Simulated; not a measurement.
Ni(CO)4 (NiC4O4). Total charge 0; singlet. Geometry PBE-D4/def2-SVP.

```csv
atom,x (Å),y (Å),z (Å)
Ni1,0.001,-0.002,0.000
C2,1.488,-0.902,-0.528
O3,2.434,-1.468,-0.868
C4,-1.270,-1.185,0.529
O5,-2.080,-1.934,0.869
C6,-0.631,0.985,-1.385
O7,-1.037,1.614,-2.264
C8,0.417,1.096,1.384
O9,0.678,1.796,2.263
```

The restricted singlet is unstable towards broken spin symmetry in Hartree–Fock (as tested in another run); at LDA (SPW92)/def2-TZVP, PBE-D4/def2-SVP, r2SCAN-D4/def2-TZVP, PBE0-D4/def2-SVP and others this wasn't settled.

Estimate the orbital energies around the gap (eV) with LDA (SPW92)/def2-TZVP, PBE-D4/def2-SVP, r2SCAN-D4/def2-TZVP, PBE0-D4/def2-SVP, CAM-B3LYP-D4/def2-TZVP.


```
orbital  LDA (SPW92)/def2-TZVP  PBE-D4/def2-SVP  r2SCAN-D4/def2-TZVP  PBE0-D4/def2-SVP  CAM-B3LYP-D4/def2-TZVP
 HOMO−9                 -11.73           -11.29               -11.85            -13.11                  -14.72
 HOMO−8                 -11.73           -11.29               -11.85            -13.11                  -14.72
 HOMO−7                 -11.54           -11.06               -11.78            -12.92                  -14.66
 HOMO−6                 -11.54           -11.06               -11.78            -12.92                  -14.66
 HOMO−5                 -11.54           -11.06               -11.78            -12.91                  -14.66
 HOMO−4                  -8.13            -7.54                -8.01             -9.03                  -10.57
 HOMO−3                  -8.13            -7.54                -8.01             -9.03                  -10.57
 HOMO−2                  -6.96            -6.44                -6.85             -7.66                   -9.15
 HOMO−1                  -6.96            -6.43                -6.85             -7.66                   -9.14
   HOMO                  -6.96            -6.43                -6.85             -7.66                   -9.14
   LUMO                  -2.60            -2.10                -2.19             -1.07                   -0.02
 LUMO+1                  -2.59            -2.09                -2.18             -1.05                   -0.01
 LUMO+2                  -2.59            -2.09                -2.18             -1.05                   -0.01
 LUMO+3                  -2.43            -1.93                -1.97             -0.89                    0.19
 LUMO+4                  -2.43            -1.93                -1.97             -0.89                    0.19
 LUMO+5                  -2.00            -1.50                -1.46             -0.32                    0.82
```

Run times: 5 timed runs behind this (inputs of 9 atoms) took 0.55 to 2.4 s of wall time each (median 0.85 s), on 4 threads of AMD EPYC 9R45. For example: PBE-D4/def2-SVP single point, 0.55 s; PBE0-D4/def2-SVP single point, 0.85 s; r2SCAN-D4/def2-TZVP single point, 2.2 s; CAM-B3LYP-D4/def2-TZVP single point, 2.4 s. Launch command: `dft run in.yaml --threads 4 --pin off --events-out ev --progress --plain --max-ram 8704MiB`. The times give a sense of scale, and aren't a controlled comparison. The hosts were shared, so the times are rough. The program was a development build.
